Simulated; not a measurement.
As III, 31 electrons, occupied as [Ar] 3d10 4s2 5p1 (not the ground configuration).

All-electron calculation, scalar-relativistic Kohn-Sham, PBEsol, spin-polarised, spherical densities, point nucleus; open shells are filled with parallel spins first. Program: a radial shooting solver on a logarithmic mesh with Libxc functionals.

Energy parts (eV):
part                       energy
total                  -61433.761
kinetic                 62613.387
electron-nucleus      -147295.797
Hartree                 25458.907
exchange-correlation    -2210.259

Orbitals (lengths in bohr, moments of r in powers of bohr; <r^-3> diverges for s and p1/2; r(90%) holds 90 % of the orbital's charge):
| orbital | occ. | eigenvalue (eV) | <r^2> | <r^-3> | r(90%) |
|---|---|---|---|---|---|
| 1s up | 1 | -11738.51 | 0.002789 | - | 0.0814 |
| 1s down | 1 | -11738.49 | 0.002789 | - | 0.0814 |
| 2s up | 1 | -1513.560 | 0.04854 | - | 0.314 |
| 2s down | 1 | -1513.553 | 0.04854 | - | 0.314 |
| 2p up | 3 | -1331.054 | 0.03849 | 1106 | 0.289 |
| 2p down | 3 | -1331.041 | 0.03849 | 1106 | 0.289 |
| 3s up | 1 | -217.7384 | 0.4130 | - | 0.894 |
| 3s down | 1 | -217.7196 | 0.4129 | - | 0.894 |
| 3p up | 3 | -161.2911 | 0.4475 | 153.4 | 0.947 |
| 3p down | 3 | -161.2687 | 0.4473 | 153.5 | 0.946 |
| 3d up | 5 | -68.3547 | 0.5699 | 17.03 | 1.13 |
| 3d down | 5 | -68.3205 | 0.5691 | 17.04 | 1.13 |
| 4s up | 1 | -38.2730 | 3.466 | - | 2.56 |
| 4s down | 1 | -38.1400 | 3.484 | - | 2.57 |
| 4p up | 0 | -26.8049 | 4.775 | 14.31 | 3.04 |
| 4p down | 0 | -26.7202 | 4.783 | 14.18 | 3.05 |
| 5s up | 0 | -13.4412 | 19.90 | - | 5.94 |
| 4d up | 0 | -12.7661 | 12.40 | 0.8144 | 5.00 |
| 4d down | 0 | -12.4870 | 10.83 | 0.9088 | 4.61 |
| 5p up | 1 | -10.6498 | 25.77 | 3.025 | 6.76 |
| 4f up | 0 | -6.1912 | 34.32 | 0.01381 | 8.03 |

The highest occupied level is 5p up at -10.650 eV. The configuration is held as typed, so some empty levels lie below it. The density falls to 0.001 e/bohr^3 at r = 4.89 bohr. Summed over all electrons, <r^2> = 42.26 bohr^2, which gives a Langevin (diamagnetic) susceptibility term of -33.5 x 10^-6 cm^3/mol.

Time and hardware: the run behind this took 0.16 s of wall time on one thread (processor not recorded).
